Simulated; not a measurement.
`[CH3][AlH][CH3]` + `NBOCF` → `CNBOCF` + `[CH3][AlH2]`  (substitution at a C–Al bond)

Gas-phase electronic energies from the program, PBE0-D4/def2-TZVP geometries. CCSD(T)/CBS is the MP2 limit (def2-TZVPP, def2-QZVPP) plus CCSD(T) − MP2 in def2-TZVPP, frozen cores. This one scheme is used for every species. DFT in def2-TZVPP. B3LYP here is the variant with VWN-RPA as its local correlation; programs differ in this. One conformer a species, not always the lowest.

`[CH3][AlH][CH3]`:

Z-matrix (Å, degrees):
```
C
Al 1 1.954
H 1 1.092 2 113.4
H 1 1.095 2 111.1 3 121.8
H 1 1.096 2 110.4 3 -120.9
C 2 1.954 1 121.2 3 -176.1
H 2 1.595 1 120.2 3 4.5
H 6 1.096 2 110.5 1 -117.3
H 6 1.093 2 113.4 1 3.7
H 6 1.095 2 111.0 1 125.4
```

`NBOCF`:

Cartesian coordinates in Å:
```
N 1.658 0.964 0.548
B 0.338 0.563 0.370
O 0.097 -0.660 -0.218
C -1.188 -1.036 -0.520
F -1.519 -0.602 -1.781
H 1.905 1.833 0.983
H 2.440 0.412 0.237
H -0.574 1.251 0.735
H -1.915 -0.599 0.173
H -1.242 -2.127 -0.526
```

`CNBOCF`:

Cartesian coordinates in Å:
```
C -1.198 -1.362 -1.104
N -0.490 -0.379 -0.320
B 0.755 -0.575 0.274
O 1.418 0.410 0.988
C 0.999 1.712 0.977
F -0.242 1.845 1.579
H -2.146 -1.646 -0.636
H -0.584 -2.258 -1.196
H -1.414 -0.996 -2.112
H -1.008 0.467 -0.140
H 1.316 -1.627 0.178
H 0.890 2.097 -0.044
H 1.703 2.311 1.557
```

`[CH3][AlH2]`:

Z-matrix (Å, degrees):
```
C
Al 1 1.950
H 1 1.093 2 112.5
H 1 1.093 2 112.6 3 123.1
H 1 1.097 2 109.5 3 -118.4
H 2 1.590 1 120.6 3 29.8
H 2 1.590 1 120.6 3 -151.5
```

```tsv
level	ΔE (kJ/mol)
B3LYP	82.9
MP2/def2-QZVPP	86.2
```

Task: What does CCSD(T)/CBS give? (Estimate.)

Result: The calculation gave: +82.2 kJ/mol. The listed levels differ from it by 0.7, 4.0 kJ/mol.

Largest T1 diagnostic among the species: 0.012.

The D4 term adds −3.4 kJ/mol with B3LYP and −1.7 kJ/mol with PBE0; it sums over pairs of atoms, weighted by their polarisabilities, and B3LYP, whose exchange is more repulsive, gets the larger term. In def2-TZVPP, CCSD(T) changes the Hartree–Fock value by +3.8 kJ/mol (the triples alone add −0.2 kJ/mol) and MP2 changes it by +8.8 kJ/mol.

CCSD(T)/CBS has its own doubt, a few kJ/mol and more with outer-core shells, so smaller differences from it don't rank the levels.

Wall times of runs on species here (7 to 13 atoms): PBE0-D4/def2-TZVPP single point (4 runs), 1.2 to 2.5 s each on 2 to 4 threads; PBE0-D4/def2-TZVP relaxation (4 runs), 4.3 to 19 s each on 2 to 4 threads; MP2/def2-QZVPP single point (3 runs), 13 to 22 s each on 2 to 4 threads; PBE0-D4/def2-TZVP vibrational analysis (2 runs), 36 to 90 s each on 2 threads; CCSD(T)/def2-TZVPP single point (4 runs), 6 s to 2.9 min each on 2 to 4 threads; CCSD(T)/def2-QZVPP single point, 6.2 min on 2 threads. They ran on Arm Neoverse V2 or Intel Xeon 6975P-C (where recorded). Some hosts were shared, so the times are rough. The program was a development build.
